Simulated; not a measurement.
An input meant for [Te3]2- (Te3²⁻) (charge -2, singlet; with a point charge).

```yaml
crystal:
  periodic: [true, true, true]
  atoms:
    - {symbol: Te, position_ang: [-1.983873, -1.179629, -0.778965]}
    - {symbol: Te, position_ang: [0.319802, -0.599292, 0.759876]}
    - {symbol: Te, position_ang: [1.664071, 1.778921, 0.019079]}
basis:
  gaussian: {orbitals: def2-TZVPP, nuclear_model: gaussian, point_charges: [{charge: 2.00, position_ang: [4.900, 0.328, -0.244]}]}
total_charge: -2
hamiltonian: {xc: {name: PBEsol}, dispersion: d3bjatm}
scf: {lower_state_search: off}
output: {forces: true}
```

```sh
$ dft run in.yaml --threads 4 --pin off --events-out ev --progress --plain --max-ram 3916MiB
```

It prints (some lines left out):

```
Error: YAML parse error: error: line 2 column 3: crystal: missing field `lattice` (a structure is typed as `lattice` and `atoms`, a molecule's as `atoms` in Å alone, or read from a run's directory, `checkpoint`)
 --> <input>:2:3
1 | crystal:
2 |   periodic: [true, true, true]
3 |   atoms:
4 |     - {symbol: Te, position_ang: [-1.983873, -1.179629, -0.778965]}
```

**Question.** Something in this input is off. What?

**Answer.** The species is marked periodic without a cell. The program refused the input.

Timing: the run behind this (3 atoms in its input) lasted 0.05 s of wall time on 4 threads of Arm Neoverse V1. The host was shared with other jobs. The program was a development build.
